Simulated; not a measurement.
Program: an electronic-structure code.

input.yaml

```yaml
crystal:
  periodic: [false, false, false]
  atoms:
    - { symbol: "N", position_ang: [1.209542, 1.311155, 0.386568] }
    - { symbol: Si, position_ang: [0.32203, -0.086026, 0.863376] }
    - { symbol: C, position_ang: [-0.866392, -0.881277, -0.437907] }
    - { symbol: O, position_ang: [-1.519987, -1.864866, -0.196944] }
    - { symbol: O, position_ang: [-0.915278, -0.261616, -1.628739] }
    - { symbol: H, position_ang: [0.722899, 2.190695, 0.253165] }
    - { symbol: H, position_ang: [1.96529, 1.218431, -0.283096] }
    - { symbol: H, position_ang: [1.274562, -1.176919, 1.21246] }
    - { symbol: H, position_ang: [-0.563374, 0.26269, 2.009736] }
    - { symbol: H, position_ang: [-1.546192, -0.763566, -2.175616] }
basis:
  gaussian: { orbitals: def2-SVP }
hamiltonian:
  xc: pbe0
  dispersion: d4
neb:
  order_check: false
  images: 7
  f_tol: 0.03
  max_iterations: 8
  initial_path: idpp
  optimiser: lbfgs
  climbing: true
  final_atoms:
    - { symbol: "N", position: [0.83394931, 1.13043207, -0.14281139] }
    - { symbol: Si, position: [0.21584473, -0.20054085, 0.8245213] }
    - { symbol: C, position: [-1.0015194, -1.08137945, -0.38534992] }
    - { symbol: O, position: [-1.65058252, -2.056411, -0.12153881] }
    - { symbol: O, position: [-1.05283589, -0.47724681, -1.58034091] }
    - { symbol: H, position: [0.57743632, 2.07730655, 0.12036017] }
    - { symbol: H, position: [1.81107968, 1.11178629, -0.41930636] }
    - { symbol: H, position: [1.30722272, -1.13477896, 1.21792503] }
    - { symbol: H, position: [-0.5230135, 0.29727377, 2.01824989] }
    - { symbol: H, position: [-0.43448146, 0.28225938, -1.52870602] }
```

Launched with:

```bash
$ dft run input.yaml --threads 2 --pin off --max-ram 3072MiB --backend cpu --events-out ev --progress --plain --runs-dir out
```

Does this input run?

The program refused the input.

```
Error: 10 input errors — fix all and re-run
  1. invalid value for `neb.final_atoms`: atom 0 takes position alone, and under basis.gaussian position_ang alone
  2. invalid value for `neb.final_atoms`: atom 1 takes position alone, and under basis.gaussian position_ang alone
  3. invalid value for `neb.final_atoms`: atom 2 takes position alone, and under basis.gaussian position_ang alone
  4. invalid value for `neb.final_atoms`: atom 3 takes position alone, and under basis.gaussian position_ang alone
  5. invalid value for `neb.final_atoms`: atom 4 takes position alone, and under basis.gaussian position_ang alone
  6. invalid value for `neb.final_atoms`: atom 5 takes position alone, and under basis.gaussian position_ang alone
  7. invalid value for `neb.final_atoms`: atom 6 takes position alone, and under basis.gaussian position_ang alone
  8. invalid value for `neb.final_atoms`: atom 7 takes position alone, and under basis.gaussian position_ang alone
  9. invalid value for `neb.final_atoms`: atom 8 takes position alone, and under basis.gaussian position_ang alone
 10. invalid value for `neb.final_atoms`: atom 9 takes position alone, and under basis.gaussian position_ang alone
```

Cost: the PBE0-D4/def2-SVP path search behind this (10 atoms in its input) lasted 0.03 s of wall time on 2 threads of Arm Neoverse V1. The host was shared with other jobs. The program was a development build.
